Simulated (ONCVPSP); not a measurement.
**Tb (Z = 65): ONCV pseudisation with BLYP, scalar-relativistic reference atom.**

ONCVPSP 4.0.1 was run on this input:

```
# ATOM AND REFERENCE CONFIGURATION
# atsym  z   nc   nv     iexc    psfile
  Tb 65.00    9    4  -106131      upf
#
#   n    l    f
    1    0    2.00
    2    0    2.00
    2    1    6.00
    3    0    2.00
    3    1    6.00
    3    2   10.00
    4    0    2.00
    4    1    6.00
    4    2   10.00
    4    3    9.00
    5    0    2.00
    5    1    6.00
    6    0    1.50
#
# PSEUDOPOTENTIAL AND OPTIMIZATION
# lmax
    3
#
#   l,   rc,      ep,       ncon, nbas, qcut
    0    1.70    0.00    4    7    5.30
    1    1.90    0.00    3    7    5.60
    2    1.85    0.39    3    6    5.00
    3    1.40    0.00    4    8   13.90
#
# LOCAL POTENTIAL
# lloc, lpopt,  rc(5),   dvloc0
    4    3    1.10    0.00
#
# VANDERBILT-KLEINMAN-BYLANDER PROJECTORs
# l, nproj, debl
    0    2    0.30
    1    1    0.50
    2    2    1.90
    3    1    0.80
#
# MODEL CORE CHARGE
# icmod, fcfact, rcfact
    0    0.00    0.00
#
# LOG DERIVATIVE ANALYSIS
# epsh1, epsh2, depsh
   -3.00    5.00    0.02
#
# OUTPUT GRID
# rlmax, drl
    6.00    0.01
#
# TEST CONFIGURATIONS
# ncnf
    4
# nvcnf
#   n    l    f
    4
    4    3    9.00
    5    0    2.00
    5    1    6.00
    6    0    2.00
#
    4
    4    3    9.00
    5    0    2.00
    5    1    6.00
    6    0    1.00
#
    4
    4    3    9.00
    5    0    2.00
    5    1    6.00
    6    0    0.00
#
    5
    4    3    9.00
    5    0    2.00
    5    1    6.00
    6    0    0.00
    6    1    1.00
#
```

Command:

```bash
oncvpsp.x < Tb.dat > Tb.out
```

The program printed (shortened: citation, most of the input echo, consistency checks and plot data are left out):

```
[... start of the log left out ...]
   2   1       -1.016409       -1.016343     42.76

   3   2       -0.143299       -0.116498     53.02

   4   3       -0.214945       -0.212936    150.70

 Testing for highly-localized positive-energy ghosts
       l    <radius>/rc     E Basis Diag.   E Cutoff

       0        0.239052        2.021033     64.74  WARNING - GHOST(+)

Test configuration 0

   n   l     f        eae           eps        diff
   1   0  2.0000-1906.23374793
   2   0  2.0000 -316.08065362
   2   1  6.0000 -280.87247188
   3   0  2.0000  -70.17693419
   3   1  6.0000  -59.32195800
   3   2 10.0000  -45.18199918
   4   0  2.0000  -13.97514338
   4   1  6.0000  -10.40194655
   4   2 10.0000   -5.50038027
   4   3  9.0000   -0.21494776   -0.21494511    2.65D-06
   5   0  2.0000   -1.84950946   -1.84951428   -4.81D-06
   5   1  6.0000   -1.01643065   -1.01640892    2.17D-05
   6   0  1.5000   -0.22372494   -0.22372229    2.65D-06

    Total energies and differences
      AE_ref= -1.17096832D+04  AE_tst= -1.17096832D+04  dif=  0.00D+00
      PS_ref= -1.24217790D+02  PS_tst= -1.24217790D+02  dif= -5.56D-10
      PSP excitation error=  5.56D-10

Test configuration 1

sratom123: lschfb convergence ERROR n,l,iter=   4   3   4
```

The run stopped because the all-electron bound-state solver failed for one shell.

The run took about 2.5 s on one core of a shared server CPU.
